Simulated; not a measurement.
Values are calculated unless marked as measured or tabulated.
All-electron atom: Fm4+ in [Hg] 5f10 6p5.75 7s0.25 (fractional occupations, a model configuration).

Code: a radial shooting solver on a logarithmic mesh with Libxc functionals. Model: Dirac Kohn-Sham, PBE, spin-unpolarised, spherical densities, finite nucleus; open shells are shared between the two j in proportion to 2j + 1; Fermi nuclear charge, rms radius 5.89 fm (estimated from 0.836 A^(1/3) + 0.57 fm).

Energy parts (eV):
part                       energy
total                  -949066.91
kinetic                1221472.54
electron-nucleus      -2500427.32
Hartree                 345101.53
exchange-correlation    -15213.67

Orbitals (lengths in bohr, moments of r in powers of bohr):
orbital,occ.,eigenvalue (eV),<r>,<r^4>,<1/r>,small-component weight
1s1/2,2,-142186.7,0.01201,1.242e-07,143.4,1.55e-01
2s1/2,2,-27475.89,0.04948,0.00001609,37.02,3.72e-02
2p1/2,2,-26615.85,0.03950,8.905e-06,37.10,3.75e-02
2p3/2,4,-20769.81,0.05089,0.00001968,25.12,3.05e-02
3s1/2,2,-7151.504,0.1294,0.0005712,13.32,1.29e-02
3p1/2,2,-6748.461,0.1208,0.0004749,13.26,1.29e-02
3p3/2,4,-5372.327,0.1412,0.0008437,10.07,1.08e-02
3d3/2,4,-4736.824,0.1211,0.0005221,9.977,1.07e-02
3d5/2,6,-4472.396,0.1270,0.0006114,9.396,1.03e-02
4s1/2,2,-1942.637,0.2792,0.01112,5.717,4.85e-03
4p1/2,2,-1754.287,0.2760,0.01105,5.614,4.75e-03
4p3/2,4,-1380.694,0.3147,0.01837,4.525,3.96e-03
4d3/2,4,-1082.982,0.3084,0.01836,4.352,3.74e-03
4d5/2,6,-1016.645,0.3195,0.02098,4.147,3.55e-03
4f5/2,6,-624.3906,0.3022,0.01952,3.909,3.21e-03
4f7/2,8,-605.9628,0.3075,0.02079,3.832,3.14e-03
5s1/2,2,-483.7904,0.5673,0.1808,2.597,1.69e-03
5p1/2,2,-405.7550,0.5838,0.2081,2.487,1.58e-03
5p3/2,4,-308.8205,0.6646,0.3494,2.071,1.28e-03
5d3/2,4,-194.2679,0.7250,0.5315,1.854,1.07e-03
5d5/2,6,-179.8389,0.7522,0.6170,1.773,1.00e-03
6s1/2,2,-105.7121,1.224,3.958,1.105,4.30e-04
6p1/2,1.91667,-81.4471,1.341,5.876,0.9959,3.56e-04
6p3/2,3.83333,-64.5501,1.563,10.82,0.8268,2.62e-04
5f5/2,4.28571,-53.6093,1.010,2.751,1.302,5.76e-04
5f7/2,5.71429,-51.3957,1.035,3.069,1.269,5.51e-04
6d3/2,0,-36.8218,2.050,34.24,0.6171,1.48e-04
6d5/2,0,-35.3215,2.132,39.78,0.5908,1.37e-04
7s1/2,0.25,-34.7303,2.720,92.40,0.4717,9.66e-05
7p1/2,0,-28.4007,3.064,149.4,0.4172,7.83e-05
7p3/2,0,-25.0599,3.428,231.8,0.3708,6.59e-05
6f5/2,0,-16.5121,3.773,373.4,0.3265,4.69e-05
6f7/2,0,-16.3870,3.811,387.7,0.3241,4.70e-05

The highest occupied level is 7s1/2 at -34.730 eV. The configuration is held as typed, so some empty levels lie below it. The density falls to 0.001 e/bohr^3 at r = 3.37 bohr. Summed over all electrons, <r^2> = 45.75 bohr^2, which gives a Langevin (diamagnetic) susceptibility term of -36.2 x 10^-6 cm^3/mol.

The run behind this needed 0.21 s of wall time on one thread (processor not recorded).
